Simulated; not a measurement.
Results of a calculation; reference values are marked as such.
Species: Tb+. Configuration: [Xe] 4f7 5d1 6s2 (not the ground configuration). Level of theory: Dirac Kohn-Sham, PBEsol, spin-unpolarised, spherical densities, finite nucleus; open shells fill j = l - 1/2 first; Fermi nuclear charge, rms radius 5.1569 fm (a radial shooting solver on a logarithmic mesh with Libxc functionals).

Normalised radial functions P(r) = r R(r) (large component), r in bohr:

r           5s1/2   4f7/2
0.002589   0.0952  0.0000
0.003508   0.1160  0.0000
0.004755   0.1375  0.0000
0.006444   0.1565  0.0000
0.008734   0.1676  0.0000
0.01184    0.1623  0.0001
0.01591    0.1312  0.0002
0.02157    0.0631  0.0006
0.02923   -0.0432  0.0017
0.03961   -0.1680  0.0048
0.05369   -0.2584  0.0132
0.07276   -0.2348  0.0341
0.09783   -0.0512  0.0801
0.1326     0.2357  0.1757
0.1797     0.3874  0.3447
0.2435     0.1621  0.5926
0.33      -0.3348  0.8740
0.4473    -0.5647  1.0849
0.6062    -0.1285  1.1176
0.815      0.6216  0.9639
1.105      1.0434  0.6962
1.497      0.8641  0.4197
2.029      0.4263  0.2057
2.75       0.1244  0.0793
3.726      0.0197  0.0226
5.01       0.0015  0.0044
6.79       0.0000  0.0005
9.202      0.0000  0.0000

5s1/2: eigenvalue -63.743 eV, 4 radial nodes at r = 0.0261, 0.104, 0.270, 0.639 bohr, <r> = 1.28 bohr, 90 % of the charge inside 1.84 bohr. 4f7/2: eigenvalue -24.051 eV, 0 radial nodes, <r> = 0.797 bohr, 90 % of the charge inside 1.34 bohr.

Timing: the run behind this took 0.16 s of wall time on one thread (processor not recorded).
